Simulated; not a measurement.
Reactions of CH7InOSi, SMILES `[CH3][InH][O][SiH3]`.

Isolated molecules relaxed with PBE0-D4/def2-TZVP; ΔE leaves out vibrations. CCSD(T)/CBS is the MP2 limit (def2-TZVPP, def2-QZVPP) plus CCSD(T) − MP2 in def2-TZVPP, frozen cores. This one scheme is used for every species. DFT in def2-TZVPP. def2 core potentials past Kr. For In outer-core shells are correlated without core-valence functions, which leaves a few kJ/mol of doubt a bond. One conformer a species, not always the lowest.

```tsv
reaction	ωB97M-V (eV)	MP2/CBS(def2) (eV)	CCSD(T)/CBS(def2) (eV)
`[CH3][InH][O][SiH3]` + `CNCO` → `CNCOC` + `[SiH3][O][InH2]`	0.65	0.83	0.74
`[CH3][InH][O][SiH3]` + H₂ → `[CH3][InH2]` + `O[SiH3]`	0.47	0.70	0.61
`[CH3][InH][O][SiH3]` + CH₃NH₂ → `C[NH][InH][CH3]` + `O[SiH3]`	0.50	0.47	0.49
`[CH3][InH][O][SiH3]` + `CCO` → `CC[O][InH][CH3]` + `O[SiH3]`	0.27	0.26	0.26
`[CH3][InH][O][SiH3]` + `CB(N)O` → `CNB(C)O` + `[SiH3][O][InH2]`	0.71	0.85	0.77
```

Largest T1 diagnostic: 0.015, for `[SiH3][O][InH2]`.

Wall-clock times of runs on species here: PBE0-D4/def2-TZVP vibrational analysis (12 runs), 0.15 s to 3.2 min each. They ran on 2 to 4 threads of various AMD EPYC, Arm Neoverse and Intel Xeon processors (where recorded), plus one NVIDIA H100 GPU for 2 of the runs. Some shared hosts and GPUs; development build.
